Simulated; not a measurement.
Reaction (ligand exchange at the Si–S bond): `CC[SiH2]SC` + H–F → `CC[SiH2]F` + CH₃SH

Calculated with an electronic-structure code (gas phase, PBE0-D4/def2-TZVP geometries, no zero-point term in ΔE). CCSD(T)/CBS is the MP2 limit (def2-TZVPP, def2-QZVPP) plus CCSD(T) − MP2 in def2-TZVPP, frozen cores. This one scheme is used for every species. DFT in def2-TZVPP. B3LYP here is the variant with VWN-RPA as its local correlation; programs differ in this. One conformer a species, not always the lowest.

(1) Is it downhill or uphill in electronic energy at CCSD(T)/CBS, and by how much? (Best estimate.)

(2) What do these levels give: B3LYP-D4, ωB97X-V, B2PLYP, B3LYP, CCSD/def2-TZVPP, SCS-MP2/def2-QZVPP? (Best estimate.)

Largest T1 diagnostic among the species: 0.010.

## Answers

(1) The calculation gave: Downhill: ΔE = -17.2 kcal/mol.

(2) The calculation gave: B3LYP-D4 -18.6, ωB97X-V -19.0, B2PLYP -20.6, B3LYP -22.2, CCSD/def2-TZVPP -19.4, SCS-MP2/def2-QZVPP -18.8 kcal/mol.

In def2-TZVPP, CCSD(T) changes the Hartree–Fock value by +7.6 kcal/mol (the triples alone add +1.4 kcal/mol) and MP2 changes it by +9.0 kcal/mol. The D4 term adds +3.6 kcal/mol with B3LYP and +2.1 kcal/mol with PBE0; it sums over pairs of atoms, weighted by their polarisabilities, and B3LYP, whose exchange is more repulsive, gets the larger term.

Wall times of runs on species here: CCSD(T)/def2-QZVPP single point (3 runs), 0.75 to 43 s each. They ran on 2 to 4 threads of AMD EPYC 7R13 or Intel Xeon 6975P-C (where recorded), plus one NVIDIA H100 GPU for one of the runs. Some shared hosts and GPUs; development build.
